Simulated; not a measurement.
Values are calculated unless marked as measured or tabulated.
Rf III, 102 electrons, occupied as [Rn] 5f14 7s2. Level of theory: scalar-relativistic Kohn-Sham, exchange-only r2SCAN, spin-polarised, spherical densities, finite nucleus; meta-GGA in the generalised Kohn-Sham scheme; Fermi nuclear charge, rms radius 5.95 fm (estimated from 0.836 A^(1/3) + 0.57 fm) (a radial shooting solver on a logarithmic mesh with Libxc functionals).

Local quantities along the radius. ELF = 1/(1 + alpha^2) is the electron localisation function; alpha = (tau - tau_W)/tau_unif compares the Pauli kinetic energy density with that of the uniform gas (summed over spins); s = |grad rho|/(2 (3 pi^2)^(1/3) rho^(4/3)) is the reduced gradient; -r V(r) is the screened charge that the Kohn-Sham potential of spin up presents (atomic units); r v_xc is r times the local exchange-correlation potential of spin up (hartree bohr, multiplicative part alone). tau is taken from the large components.

| r (bohr) | ELF | alpha | s | -r V(r) | r v_xc |
|---|---|---|---|---|---|
| 0.001055 | 1.000 | 0.01981 | 0.9322 | 103.2 | -0.2220 |
| 0.001442 | 0.999 | 0.02522 | 0.8275 | 102.9 | -0.2632 |
| 0.00197 | 0.999 | 0.03391 | 0.7558 | 102.5 | -0.3130 |
| 0.002691 | 0.998 | 0.04896 | 0.7144 | 101.9 | -0.3712 |
| 0.003677 | 0.994 | 0.07744 | 0.7018 | 101.2 | -0.4369 |
| 0.005023 | 0.982 | 0.1373 | 0.7167 | 100.2 | -0.5101 |
| 0.006862 | 0.929 | 0.2763 | 0.7521 | 98.88 | -0.5907 |
| 0.009374 | 0.730 | 0.6079 | 0.7726 | 97.16 | -0.6176 |
| 0.01281 | 0.413 | 1.191 | 0.6741 | 94.87 | -0.5494 |
| 0.0175 | 0.353 | 1.354 | 0.4176 | 92.17 | -0.6927 |
| 0.0239 | 0.584 | 0.8438 | 0.2833 | 88.75 | -0.8713 |
| 0.03292 | 0.750 | 0.5775 | 0.3576 | 84.38 | -1.040 |
| 0.04497 | 0.611 | 0.7979 | 0.4725 | 79.12 | -1.071 |
| 0.06143 | 0.349 | 1.365 | 0.3549 | 72.80 | -0.9819 |
| 0.08393 | 0.564 | 0.8796 | 0.1971 | 65.88 | -1.358 |
| 0.1147 | 0.681 | 0.6846 | 0.3568 | 57.95 | -1.533 |
| 0.1566 | 0.348 | 1.367 | 0.3737 | 49.15 | -1.273 |
| 0.214 | 0.563 | 0.8817 | 0.1620 | 40.59 | -1.704 |
| 0.2924 | 0.682 | 0.6822 | 0.4016 | 32.07 | -1.798 |
| 0.3994 | 0.300 | 1.529 | 0.4753 | 24.19 | -1.383 |
| 0.5456 | 0.577 | 0.8562 | 0.2276 | 17.67 | -1.719 |
| 0.7454 | 0.581 | 0.8500 | 0.4131 | 11.89 | -1.673 |
| 1.018 | 0.472 | 1.057 | 0.5037 | 7.759 | -1.483 |
| 1.402 | 0.499 | 1.002 | 0.6995 | 5.206 | -1.298 |
| 1.916 | 0.281 | 1.601 | 1.076 | 3.621 | -0.8284 |
| 2.618 | 0.225 | 1.856 | 1.137 | 3.037 | -0.7557 |
| 3.576 | 0.788 | 0.5180 | 1.759 | 2.747 | -0.6847 |
| 4.885 | 0.966 | 0.1885 | 4.533 | 2.315 | -0.3087 |
| 6.674 | 0.980 | 0.1431 | 16.97 | 0.8107 | 1.189 |

On this mesh the ELF has minima near r = 0.015, 0.061, 0.16, 0.40, 1.0, 2.2 bohr, which separate the shells, and maxima near 0.033 (0.75), 0.098 (0.68), 0.25 (0.70), 0.64 (0.64), 1.4 (0.50).

Self-consistent cycle (total energy in hartree, residual of the potential): 1: -38430.40952, 2e+01; 2: -38453.81239, 1e+01; 3: -38458.05846, 2e+00; 4: -38457.99317, 8e-01; 5: -38458.12391, 2e-01; 6: -38458.19852, 5e-02; 7: -38458.20131, 8e-03; 8: -38458.20126, 1e-03; 9: -38458.20127, 5e-04; 10: -38458.20126, 3e-05; 11: -38458.20126, 4e-06.

Cost: the run behind this needed 0.4 s of wall time on one thread of Arm Neoverse N1. The host was shared with other jobs.
